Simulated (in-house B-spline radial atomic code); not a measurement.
The outermost shell (largest non-relativistic mean radius) with and without relativity; Dirac values are averaged over j. Computed with an all-electron radial atomic-structure program (B-spline basis): non-relativistic Hartree-Fock and Dirac-Hartree-Fock, averages of the configuration (point nuclei without relativity, finite nuclei with it).

For ions that NIST doesn't list, the configuration is carried over from the isoelectronic series.

| ion | configuration | outermost shell | radius non-relativistic (bohr) | radius Dirac (bohr) | radius change (%) | level non-relativistic (eV) | level Dirac (eV) | spin-orbit splitting (eV) |
| --- | --- | --- | --- | --- | --- | --- | --- | --- |
| Md6+ | [Rn] 5f9 | 6p | 1.4925 | 1.3974 | -6.3763 | -102.448 | -110.04 | 21.885 |
| No6+ | [Rn] 5f10 | ? | ? | ? | ? | ? | ? | ? |
| Lr6+ | [Rn] 5f11 | 6p | 1.4583 | 1.3574 | -6.9232 | -104.851 | -113.58 | 24.63 |
| Rf6+ | [Rn] 5f12 | 6p | 1.4422 | 1.3384 | -7.1995 | -106.015 | -115.34 | 26.108 |
| Db6+ | [Rn] 5f13 | 6p | 1.4267 | 1.32 | -7.478 | -107.157 | -117.1 | 27.663 |
| Sg6+ | [Rn] 5f14 | 6p | 1.4118 | 1.3022 | -7.7593 | -108.276 | -118.87 | 29.3 |
| Bh6+ | [Rn] 5f14 6d1 | 6d | 1.6713 | 1.7019 | 1.8333 | -75.660 | -72.844 | 2.3388 |
| Hs6+ | [Rn] 5f14 6d2 | ? | ? | ? | ? | ? | ? | ? |
| Mt6+ | [Rn] 5f14 6d3 | 6d | 1.5756 | 1.6023 | 1.6938 | -81.207 | -78.209 | 2.9982 |
| Ds6+ | [Rn] 5f14 6d4 | 6d | 1.5325 | 1.5575 | 1.6273 | -83.985 | -80.898 | 3.3596 |
| Rg6+ | [Rn] 5f14 6d5 | ? | ? | ? | ? | ? | ? | ? |
| Cn6+ | [Rn] 5f14 6d5 7s1 | 7s | 2.355 | 1.9531 | -17.067 | -63.489 | -77.865 | - |

Q: Fill in the row of No6+.

A: outermost shell: 6p; radius non-relativistic (bohr): 1.4751; radius Dirac (bohr): 1.377; radius change (%): -6.649; level non-relativistic (eV): -103.663; level Dirac (eV): -111.81; spin-orbit splitting (eV): 23.224.

Q: Fill in the row of Hs6+.

A: outermost shell: 6d; radius non-relativistic (bohr): 1.6218; radius Dirac (bohr): 1.6504; radius change (%): 1.763; level non-relativistic (eV): -78.433; level Dirac (eV): -75.524; spin-orbit splitting (eV): 2.658.

Q: Fill in the row of Rg6+.

A: outermost shell: 6d; radius non-relativistic (bohr): 1.4921; radius Dirac (bohr): 1.5155; radius change (%): 1.5638; level non-relativistic (eV): -86.766; level Dirac (eV): -83.592; spin-orbit splitting (eV): 3.7427.

Timing: 24 timed runs behind this needed 0.1 to 2.2 s of wall time each (median 0.85 s), on one thread (processor not recorded).
